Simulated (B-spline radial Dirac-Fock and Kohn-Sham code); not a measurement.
## Subshell photoionisation cross sections of Pa⁵⁺ against photon energy

System: protactinium as Pa⁵⁺, configuration [Xe] 4f14 5d10 6s2 6p6.

Input file task.json (cfg lists n, l and occupation; rrms is the nuclear radius in fm):

```json
{"items": [{
  "Z": 91,
  "q": 5,
  "cfg": [[1, 0, 2], [2, 0, 2], [2, 1, 6], [3, 0, 2], [3, 1, 6], [3, 2, 10], [4, 0, 2], [4, 1, 6], [4, 2, 10], [4, 3, 14], [5, 0, 2], [5, 1, 6], [5, 2, 10], [6, 0, 2], [6, 1, 6]],
  "A": 231,
  "rrms": 5.6995,
  "do": ["binding", "quiet", "photo"],
  "hv": [40.7, 41.7, 54.6, 62.8, 73.9, 92.9, 133.0, 161.0, 510.0, 533.0, 684.0, 1120.0, 1920.0, 2330.0, 2650.0, 2850.0, 3280.0, 3740.0, 8660.0, 9370.0, 12400.0, 29600.0, 33700.0, 70000.0]
}]}
```

Launch: `python xray_run.py task.json out`

Calculated with a B-spline atomic structure program, using a relativistic central-field model (Hartree-Slater potential of the initial state, Latter tail, multipole expansion of the photon field, Dirac-Fock thresholds). Values are in kb; a dash marks an energy below the computed threshold.

```
hν (eV)  2p3/2     3s   3p1/2   4p1/2    6p3/2
   73.9      –      –       –       –      635
   92.9      –      –       –       –      359
    133      –      –       –       –      183
    161      –      –       –       –      136
    510      –      –       –       –     29.7
    533      –      –       –       –     28.0
    684      –      –       –       –     19.7
   1120      –      –       –       –     9.66
   1920      –      –       –    21.3     4.08
   2330      –      –       –    18.1     2.95
   2650      –      –       –    15.9     2.36
   2850      –      –       –    14.6     2.08
   3280      –      –       –    12.4     1.61
   3740      –      –       –    10.5     1.27
   8660      –   6.54    9.67    2.66    0.232
   9370      –   5.77    8.46    2.29    0.195
  12400      –   3.60    5.03    1.31    0.103
  29600   4.88  0.685   0.739   0.189   0.0116
  33700   3.33  0.523   0.538   0.138  0.00816
  70000  0.357  0.105  0.0810  0.0210  0.00102
```

At 70000 eV the multipoles beyond E1 give 24.1 % of 2p3/2, 4.8 % of 3s, 18.4 % of 3p1/2, 18.3 % of 4p1/2, 22.7 % of 6p3/2.

Run: 6.5 s of CPU time on 1 thread of AMD EPYC 7R43 64-Core Processor (shared host), peak memory 0.45 GiB.
